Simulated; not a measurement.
Species: the antimony ion Sb2+. Configuration: [Kr] 4d10 5s2 5p1. Calculated with a radial shooting solver on a logarithmic mesh with Libxc functionals: Dirac Kohn-Sham, BP86, spin-unpolarised, spherical densities, finite nucleus; open shells are shared between the two j in proportion to 2j + 1; Fermi nuclear charge, rms radius 4.6802 fm.

Spin-orbit splittings of the eigenvalues, e(l+1/2) - e(l-1/2), with zeta = 2 splitting/(2l+1) and mean radii in bohr:

| shell | occ. | splitting (eV) | zeta (eV) | <r> j=l-1/2 | <r> j=l+1/2 |
|---|---|---|---|---|---|
| 2p | 6 | 251.9 | 168.0 | 0.1032 | 0.1087 |
| 3p | 6 | 46.48 | 30.99 | 0.3208 | 0.3321 |
| 3d | 10 | 9.658 | 3.863 | 0.3033 | 0.3069 |
| 4p | 6 | 8.608 | 5.739 | 0.8321 | 0.8612 |
| 4d | 10 | 1.252 | 0.5007 | 1.018 | 1.031 |
| 5p | 1 | 0.8848 | 0.5899 | 2.429 | 2.509 |

Cost: the calculation behind this needed 0.15 s of wall time on one thread (processor not recorded).
